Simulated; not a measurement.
Consider the ligand exchange at the In–N bond: `[NH2][In]([SH])[SH]` + CH₃OH → `C[O][In]([SH])[SH]` + NH₃.

Isolated molecules relaxed with PBE0-D4/def2-TZVP; ΔE leaves out vibrations. CCSD(T)/CBS adds triple-zeta CCSD(T) − MP2 to the extrapolated MP2 energy (def2 sets, frozen cores). This one scheme is used for every species. Functionals use def2-TZVPP. B3LYP here is the variant with VWN-RPA as its local correlation; programs differ in this. def2 core potentials past Kr. For In outer-core shells are correlated without core-valence functions, which leaves a few kJ/mol of doubt a bond. One conformer a species, not always the lowest.

```json
{"level": "r2SCAN-D4", "ΔE (kJ/mol)": "-20.8", "difference from CCSD(T)/CBS": "-3.5"}
{"level": "B3LYP-D4", "ΔE (kJ/mol)": "-19.6", "difference from CCSD(T)/CBS": "-2.3"}
{"level": "r2SCANh-D4", "ΔE (kJ/mol)": "-18.7", "difference from CCSD(T)/CBS": "-1.4"}
{"level": "ωB97M-V", "ΔE (kJ/mol)": "-15.3", "difference from CCSD(T)/CBS": "2.0"}
{"level": "PBE-QIDH", "ΔE (kJ/mol)": "-13.1", "difference from CCSD(T)/CBS": "4.2"}
{"level": "revPBE", "ΔE (kJ/mol)": "-17.1", "difference from CCSD(T)/CBS": "0.2"}
{"level": "RPA@PBE/def2-TZVPP", "ΔE (kJ/mol)": "-16.9", "difference from CCSD(T)/CBS": "0.4"}
{"level": "HF/def2-TZVPP", "ΔE (kJ/mol)": "-11.2", "difference from CCSD(T)/CBS": "6.1"}
{"level": "CCSD(T)/def2-TZVPP", "ΔE (kJ/mol)": "-16.2", "difference from CCSD(T)/CBS": "1.1"}
{"level": "HF/CBS(def2)", "ΔE (kJ/mol)": "-11.7", "difference from CCSD(T)/CBS": "5.6"}
{"level": "CCSD(T)/CBS", "ΔE (kJ/mol)": "-17.3", "difference from CCSD(T)/CBS": "0"}
```

Largest T1 diagnostic among the species: 0.015.

From PBE to PBE0 (25 % exact exchange), in def2-TZVPP and without D4, ΔE moves by +4.8 kJ/mol. Leaving LDA and LC-ωPBE aside and taking each functional with its dispersion term where it has one, the values, not all of them listed here, spread over 12.4 kJ/mol, from B97M-V to PBE-QIDH. The D4 term adds −3.2 kJ/mol with B3LYP and −1.9 kJ/mol with PBE0; it sums over pairs of atoms, weighted by their polarisabilities, and B3LYP, whose exchange is more repulsive, gets the larger term.

CCSD(T)/CBS has its own doubt, a few kJ/mol and more with outer-core shells, so smaller differences from it don't rank the levels.

Wall times of runs on species here (4 to 10 atoms): PBE0-D4/def2-TZVPP single point (4 runs), 0.46 to 4.5 s each; B3LYP-D4/def2-TZVPP single point (4 runs), 0.83 to 7 s each; r2SCAN-D4/def2-TZVPP single point (4 runs), 1.4 to 7.5 s each; B97M-V/def2-TZVPP single point (4 runs), 1.2 to 14 s each; PBE0-D4/def2-TZVP relaxation (4 runs), 2.4 s to 3.5 min each; PBE0-D4/def2-TZVP vibrational analysis (4 runs), 7.5 s to 3.9 min each. They ran on 2 to 4 threads of various AMD EPYC and Arm Neoverse processors (where recorded). Some hosts were shared, so the times are rough. The program was a development build.
